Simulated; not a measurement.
A set of 12 reactions (substitution), with CCSD(T)/CBS values in kJ/mol:

```json
{"reaction": "`CBCBO` + H–F → `CBCF` + `BO`", "ΔE": "122.8"}
{"reaction": "`C[O][In]([NH2])[SH]` + `N=C[SeH]` → `C[Se]C=N` + `[NH2][In]([OH])[SH]`", "ΔE": "-63.1"}
{"reaction": "`BC(F)[SiH3]` + `[SiH3]S` → `BC([SiH3])S[SiH3]` + H–F", "ΔE": "-65.7"}
{"reaction": "`CNBS` + `CCCN` → `CCCNC` + `NBS`", "ΔE": "-2.1"}
{"reaction": "`NCO[SiH](O)F` + `CBS` → `CBSCN` + `O[SiH](O)F`", "ΔE": "-29.2"}
{"reaction": "`F/C=[C](/F)[GaH2]` + HBr → `F/C=C(\\F)Br` + `[GaH3]`", "ΔE": "76.6"}
{"reaction": "`CBC` + `CC(C)(C)O` → `COC(C)(C)C` + `BC`", "ΔE": "102.5"}
{"reaction": "`CCCCCCCCO` + HCl → `CCCCCl` + `CCCCO`", "ΔE": "13.2"}
{"reaction": "`OCC1OCCCO1` + `[SiH3]S` → `OCS[SiH3]` + `C1COCOC1`", "ΔE": "26.2"}
{"reaction": "`OC(F)[SiH2]S` + `C[SeH]` → `C[Se]C(O)F` + `[SiH3]S`", "ΔE": "25.5"}
{"reaction": "`CC(Cl)Br` + H–F → `CC(F)Cl` + HBr", "ΔE": "15.4"}
{"reaction": "`C[SiH2]/C=C/[SiH3]` + `NO` → `CON` + `[SiH3]/C=C/[SiH3]`", "ΔE": "83.6"}
```

Program: an electronic-structure code. Geometries: PBE0-D4/def2-TZVP. ΔE: electronic, gas phase. CCSD(T)/CBS is the MP2 limit (def2-TZVPP, def2-QZVPP) plus CCSD(T) − MP2 in def2-TZVPP, frozen cores. This one scheme is used for every species. Double bonds are as drawn, so ΔE can hold a change between cis and trans. Functionals use def2-TZVPP. B3LYP here is the variant with VWN-RPA as its local correlation; programs differ in this. def2 core potentials past Kr. For Br, Ga, In, Se outer-core shells are correlated without core-valence functions, which leaves a few kJ/mol of doubt a bond. Scalar relativity is left out up to krypton. Each species was taken in one conformer, which may not be the lowest.

(1) Give the mean, mean absolute and largest difference (level minus CCSD(T)/CBS, kJ/mol) for: PBE-D4, PBE0-D4, B3LYP-D4, ωB97X-V, B2PLYP, r2SCAN, PBE0, B3LYP, HF/def2-TZVPP, MP2/def2-TZVPP, HF/def2-QZVPP, SCS-MP2/def2-QZVPP, HF/CBS(def2), CCSD/CBS(def2). (Best estimate.)

The largest T1 diagnostic in the set is 0.015, for `[NH2][In]([OH])[SH]` (customary mark 0.02).

CCSD(T)/CBS is a level of theory with its own doubt, and the functionals carry their triple-zeta basis error, so these figures describe this set and don't rank the functionals.

Results:

(1) The calculation gave: 
```
             level  mean  mean absolute  largest
            PBE-D4  -2.8            6.8     14.5
           PBE0-D4  -1.5            4.7    -11.1
          B3LYP-D4  -2.6            8.2     18.0
           ωB97X-V  -1.9            8.2     21.2
            B2PLYP  -1.9            6.9     21.1
            r2SCAN  -1.9            7.6     23.3
              PBE0  -1.5            7.3     20.7
             B3LYP  -2.4           11.9     37.8
     HF/def2-TZVPP  -2.1           16.4     39.7
    MP2/def2-TZVPP  -0.7            4.1    -10.3
     HF/def2-QZVPP  -2.3           16.5     39.3
SCS-MP2/def2-QZVPP  -1.7            2.3     -4.8
      HF/CBS(def2)  -2.3           16.5     39.2
    CCSD/CBS(def2)   0.6            2.0      5.5
```

Wall times of runs on species here (2 to 27 atoms): PBE-D4/def2-TZVPP single point (43 runs), 0.2 to 12 s each on 2 to 5 threads, plus one NVIDIA H100 GPU for 4 of the runs; B3LYP-D4/def2-TZVPP single point (43 runs), 0.25 to 14 s each on 2 to 5 threads, plus one NVIDIA H100 GPU for 4 of the runs; wB97X-V/def2-TZVPP single point (43 runs), 0.4 to 19 s each on 2 to 5 threads, plus one NVIDIA H100 GPU for 4 of the runs; PBE0-D4/def2-TZVP relaxation (43 runs), 0.65 s to 4 min each on 2 to 5 threads, plus one NVIDIA H100 GPU for 5 of the runs; MP2/def2-QZVPP single point (33 runs), 2.9 to 50 s each on 2 to 5 threads, plus one NVIDIA H100 GPU for 4 of the runs; PBE0-D4/def2-TZVP vibrational analysis (31 runs), 1.2 s to 6.7 min each on 2 to 4 threads, plus one NVIDIA H100 GPU for one of the runs. They ran on various AMD EPYC, Arm Neoverse and Intel Xeon processors (where recorded). Some hosts and some GPUs were shared, so the times are rough. The program was a development build.
